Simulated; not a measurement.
Results of a calculation; reference values are marked as such.
All-electron atom: the actinium ion Ac42+ in [Kr] 4d10 4f1. Level of theory: scalar-relativistic Kohn-Sham, r2SCAN, spin-polarised, spherical densities, finite nucleus; open shells are filled with parallel spins first (spin-orbit coupling, left out, can overturn this in heavy ions); meta-GGA in the generalised Kohn-Sham scheme; Fermi nuclear charge, rms radius 5.6697 fm (a radial shooting solver on a logarithmic mesh with Libxc functionals).

Radial electron density D(r) = 4 pi r^2 rho(r):

```
   r/bohr * D(r) (the largest magnitude, 172, reaches the edge; | marks zero)
 0.001308 |       *
 0.001663 |          *
 0.002114 |              *
 0.002688 |                   *
 0.003417 |                        *
 0.004343 |                             *
 0.005521 |                                  *
 0.007019 |                                      *
 0.008923 |                                        *
  0.01134 |                                       *
  0.01442 |                                    *
  0.01833 |                                   *
   0.0233 |                                     *
  0.02963 |                                            *
  0.03766 |                                                    *
  0.04788 |                                                      *
  0.06086 |                                                *
  0.07737 |                                           *
  0.09836 |                                               *
    0.125 |                                                  *
    0.159 |                                       *
   0.2021 |                        *
   0.2569 |                       *
   0.3266 |                         *
   0.4151 |               *
   0.5278 |    *
   0.6709 |*
   0.8529 *
    1.084 *
```

D(r) has 4 maxima, at r = 0.00914, 0.0446, 0.120, 0.306 bohr, and minima at 0.0182, 0.0786, 0.230 bohr, inside which lie 1.85, 10.94, 29.20 electrons.

The run behind this took 0.18 s of wall time on one thread (processor not recorded).
